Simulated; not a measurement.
Reactions of C₃H₉AlClN, SMILES `CC(C)[NH][AlH][Cl]`.

Isolated molecules relaxed with PBE0-D4/def2-TZVP; ΔE leaves out vibrations. CCSD(T)/CBS adds triple-zeta CCSD(T) − MP2 to the extrapolated MP2 energy (def2 sets, frozen cores). This one scheme is used for every species. DFT in def2-TZVPP. def2 core potentials past Kr. For Ge, Sn, Zr outer-core shells are correlated without core-valence functions, which leaves a few kJ/mol of doubt a bond. Scalar relativity is left out up to krypton. One conformer a species, not always the lowest. Close contacts that the SMILES don't draw, and that count in the energies: H···Al 1.99 Å in `B[NH][AlH][Cl]`; Cl···Al 2.51 Å in `F[SiH]([AlH2])[AlH][Cl]`.

| reaction | PBE-D4 (kJ/mol) | ωB97X-V (kJ/mol) | B2PLYP (kJ/mol) |
| --- | --- | --- | --- |
| `CC(C)[NH][AlH][Cl]` + `BN` → `B[NH][AlH][Cl]` + `CC(C)N` | 23 | 25 | 29 |
| `CC(C)[NH][AlH][Cl]` + `O=C=[N][Zr]([F])([F])[F]` → `O=C=[N][AlH][Cl]` + `CC(C)[NH][Zr]([F])([F])[F]` | 13 | 11 | 12 |
| `CC(C)[NH][AlH][Cl]` + `BB(C)F` → `CC(C)[NH][AlH2]` + `CB(F)BCl` | 61 | 72 | 72 |
| `CC(C)[NH][AlH][Cl]` + `C#N` → `N#[C][AlH][Cl]` + `CC(C)N` | 34 | 32 | 31 |
| `CC(C)[NH][AlH][Cl]` + `C[SiH2]P` → `P[SiH2][AlH][Cl]` + `CNC(C)C` | 143 | 159 | 167 |
| `CC(C)[NH][AlH][Cl]` + CH₃SH → `C[S][AlH][Cl]` + `CC(C)N` | -18 | -11 | -10 |
| `CC(C)[NH][AlH][Cl]` + `F[SiH2][AlH2]` → `F[SiH]([AlH2])[AlH][Cl]` + `CC(C)N` | 48 | 75 | 85 |
| `CC(C)[NH][AlH][Cl]` + `[NH2][Ge]([Cl])([Cl])[Cl]` → `CC(C)[NH][Ge]([Cl])([Cl])[Cl]` + `[NH2][AlH][Cl]` | -6 | -9 | -6 |
| `CC(C)[NH][AlH][Cl]` + `CNC` → `C[N](C)[AlH][Cl]` + `CC(C)N` | 0 | 1 | 2 |
| `CC(C)[NH][AlH][Cl]` + `[OH][Sn][OH]` → `CC(C)[O][Sn][OH]` + `[NH2][AlH][Cl]` | 13 | 12 | 12 |

(1) Give the CCSD(T)/CBS values in the same order. (Estimate.)

Largest T1 diagnostic: 0.018, for `O=C=[N][Zr]([F])([F])[F]`.

Results:

(1) Computed: 22, 7, 74, 33, 163, -13, 76, -11, 0, 14 kJ/mol.

Wall-clock times of runs on species here (3 to 16 atoms): PBE-D4/def2-TZVPP single point (26 runs), 0.35 to 23 s each on 2 to 5 threads, plus one NVIDIA H100 GPU for 4 of the runs; PBE0-D4/def2-TZVP vibrational analysis (23 runs), 3.6 s to 6.7 min each on 2 to 5 threads, plus one NVIDIA H100 GPU for one of the runs. They ran on various AMD EPYC, Arm Neoverse and Intel Xeon processors (where recorded). Some hosts and some GPUs were shared, and the program was a development build.
